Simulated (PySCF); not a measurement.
# Mayer bond orders and bond lengths

C4HClN2O.
SMILES with atom numbers: `[N:1]#[C:2][c:3]1[n:4][c:5]([Cl:6])[cH:7][o:8]1` (hydrogens: H9 on C7)

Bond orders from the PBE0/pcSseg-1 density (PySCF). Isolated species at its GFN2-xTB geometry, gas phase.

(1) Where do the orders between heavy atoms depart from those drawn in the SMILES?

(2) Set the Mayer orders of the bonds beside their lengths.

Answers

(1) The largest departure is 0.442, at O8–C3 (drawn aromatic, 1.058), counting aromatic bonds as 1.5. The bonds drawn aromatic range from 1.06 to 1.57.

(2) 
```json
{"bond": "N1–C2", "drawn as": "triple", "length (Å)": "1.144", "Mayer order": "3.001"}
{"bond": "C2–C3", "drawn as": "single", "length (Å)": "1.410", "Mayer order": "1.016"}
{"bond": "C3–N4", "drawn as": "aromatic", "length (Å)": "1.305", "Mayer order": "1.571"}
{"bond": "N4–C5", "drawn as": "aromatic", "length (Å)": "1.355", "Mayer order": "1.314"}
{"bond": "C5–Cl6", "drawn as": "single", "length (Å)": "1.690", "Mayer order": "1.076"}
{"bond": "C5–C7", "drawn as": "aromatic", "length (Å)": "1.374", "Mayer order": "1.499"}
{"bond": "C7–O8", "drawn as": "aromatic", "length (Å)": "1.339", "Mayer order": "1.091"}
{"bond": "O8–C3", "drawn as": "aromatic", "length (Å)": "1.347", "Mayer order": "1.058"}
{"bond": "C7–H9", "drawn as": "single", "length (Å)": "1.069", "Mayer order": "0.981"}
```

Bonds between the same two heavy elements. C–N: lowest N4–C5 (1.314, 1.355 Å), highest N1–C2 (3.001, 1.144 Å). C–C: lowest C2–C3 (1.016, 1.410 Å), highest C5–C7 (1.499, 1.374 Å). C–O: lowest O8–C3 (1.058, 1.347 Å), highest C7–O8 (1.091, 1.339 Å).

Problem. Sum the orders of all bonds at each heavy atom with more than one neighbour and set the sums beside the valence in the SMILES.

Solution. C2 4.017 (drawn 4), C3 3.645 (drawn 4), N4 2.885 (drawn 3), C5 3.889 (drawn 4), C7 3.571 (drawn 4), O8 2.149 (drawn 2). Orders between atoms that aren't bonded are not in these sums.

For a closed shell the Mayer order of atoms A and B is Σ (PS)μν (PS)νμ over the basis functions μ on A and ν on B, with P the density and S the overlap matrix.

These values come from a run that also computed NMR shieldings. The run took 27 s wall on one thread of an Arm Neoverse N1 (shared host).
